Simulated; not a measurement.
Reaction (ligand exchange at the Si–S bond): `C[SiH2]SS` + `OC(F)(F)F` → `C[SiH2]OC(F)(F)F` + `SS`

Gas-phase electronic energies from the program, PBE0-D4/def2-TZVP geometries. CCSD(T)/CBS adds triple-zeta CCSD(T) − MP2 to the extrapolated MP2 energy (def2 sets, frozen cores). This one scheme is used for every species. Functionals use def2-TZVPP. B3LYP here is the variant with VWN-RPA as its local correlation; programs differ in this. HSE06 is defined as in plane-wave codes. One conformer a species, not always the lowest.

```
             level  ΔE (kJ/mol)  difference from CCSD(T)/CBS
       LDA (SPW92)        -21.7                          9.2
            PBE-D4        -17.5                         13.4
         revPBE-D4        -15.9                         15.0
         r2SCAN-D4        -29.1                          1.8
            B97M-V        -32.0                         -1.1
           PBE0-D4        -20.6                         10.3
          B3LYP-D4        -33.2                         -2.3
        r2SCANh-D4        -29.1                          1.8
        r2SCAN0-D4        -29.2                          1.7
          HSE06-D4        -20.2                         10.7
          BHLYP-D4        -37.5                         -6.6
      CAM-B3LYP-D4        -40.4                         -9.5
           ωB97X-V        -34.5                         -3.6
           ωB97M-V        -33.1                         -2.2
          PBE-QIDH        -25.7                          5.2
               PBE        -20.3                         10.6
            revPBE        -19.9                         11.0
              BLYP        -36.6                         -5.7
            r2SCAN        -29.5                          1.4
              PBE0        -23.2                          7.7
             B3LYP        -38.2                         -7.3
           r2SCANh        -29.7                          1.2
           r2SCAN0        -29.9                          1.0
             HSE06        -22.7                          8.2
             BHLYP        -43.2                        -12.3
         CAM-B3LYP        -43.2                        -12.3
           LC-ωPBE        -30.9                          0.0
RPA@PBE/def2-TZVPP        -37.2                         -6.3
       HF/def2-SVP        -39.6                         -8.7
      MP2/def2-SVP        -25.5                          5.4
     CCSD/def2-SVP        -30.8                          0.1
  CCSD(T)/def2-SVP        -28.5                          2.4
     HF/def2-TZVPP        -49.5                        -18.6
SCS-MP2/def2-TZVPP        -34.4                         -3.5
   CCSD/def2-TZVPP        -36.4                         -5.5
CCSD(T)/def2-TZVPP        -32.4                         -1.5
     HF/def2-QZVPP        -51.7                        -20.8
    MP2/def2-QZVPP        -27.9                          3.0
      HF/CBS(def2)        -52.0                        -21.1
    CCSD/CBS(def2)        -34.8                         -3.9
       CCSD(T)/CBS        -30.9                            0
```

Largest T1 diagnostic among the species: 0.011.

The D4 term adds +5.0 kJ/mol with B3LYP and +2.5 kJ/mol with PBE0; it sums over pairs of atoms, weighted by their polarisabilities, and B3LYP, whose exchange is more repulsive, gets the larger term. In def2-TZVPP, CCSD(T) changes the Hartree–Fock value by +17.1 kJ/mol (the triples alone add +3.9 kJ/mol) and MP2 changes it by +21.5 kJ/mol. Leaving LDA and LC-ωPBE aside and taking each functional with its dispersion term where it has one, the values spread over 24.5 kJ/mol, from CAM-B3LYP-D4 to revPBE-D4.

CCSD(T)/CBS has its own doubt, a few kJ/mol and more with outer-core shells, so smaller differences from it don't rank the levels.

Wall times of runs on species here (4 to 12 atoms): revPBE-D4/def2-TZVPP single point (4 runs), 0.55 to 6.5 s each on 2 threads, plus one NVIDIA H100 GPU for one of the runs; BHLYP-D4/def2-TZVPP single point (4 runs), 0.7 to 6 s each on 2 threads, plus one NVIDIA H100 GPU for one of the runs; LC-wPBE/def2-TZVPP single point (3 runs), 0.75 to 15 s each on 2 threads, plus one NVIDIA H100 GPU for one of the runs; wB97X-V/def2-TZVPP single point (4 runs), 1.8 to 15 s each on 2 threads, plus one NVIDIA H100 GPU for one of the runs; wB97M-V/def2-TZVPP single point (4 runs), 2.6 to 21 s each on 2 threads, plus one NVIDIA H100 GPU for one of the runs; PBE0-D4/def2-TZVP vibrational analysis (3 runs), 11 s to 3.6 min each on 2 threads. They ran on Arm Neoverse V1 or Arm Neoverse V2 (where recorded). Some hosts and some GPUs were shared, and the program was a development build.
